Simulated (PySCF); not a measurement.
SMILES C[Si](C)(C)/C=C\Br (C5H11BrSi) (GFN2-xTB optimised geometry):

```
18

C     -0.162    -2.034     1.574
Si     0.491    -1.179     0.000
C      2.396    -1.179     0.000
C     -0.161    -2.034    -1.574
C     -0.011     0.656     0.000
C     -1.237     1.143     0.001
Br    -2.796     0.064     0.001
H      0.220    -3.048     1.647
H      0.144    -1.502     2.471
H     -1.246    -2.091     1.579
H      2.796    -0.677     0.875
H      2.796    -0.681    -0.878
H      2.780    -2.194     0.002
H      0.215    -3.050    -1.644
H     -1.245    -2.085    -1.584
H      0.152    -1.506    -2.471
H      0.783     1.393     0.000
H     -1.490     2.194     0.001
```

Computed with CAM-B3LYP/def2-SVP (PySCF).

Problem. What are the frontier orbital energies and the dipole moment?

Solution. HOMO-2 -9.84 eV, HOMO-1 -9.38 eV, HOMO -8.43 eV, LUMO 0.82 eV, LUMO+1 1.92 eV; dipole moment 1.19 D.

On the same geometry PBE/def2-SVP (PySCF 2.14.0) gives HOMO-2 -7.12 eV, HOMO-1 -6.72 eV, HOMO -6.01 eV, LUMO -1.32 eV, LUMO+1 -0.37 eV; dipole moment 1.08 D.

Meta-Löwdin charges at CAM-B3LYP/def2-SVP: C1 -0.54, Si2 0.91, C3 -0.55, C4 -0.54, C5 -0.34, C6 -0.09, Br7 -0.06, H8 0.11, H9 0.11, H10 0.12, H11 0.11, H12 0.11, H13 0.11, H14 0.11, H15 0.12, H16 0.11, H17 0.12, H18 0.12.
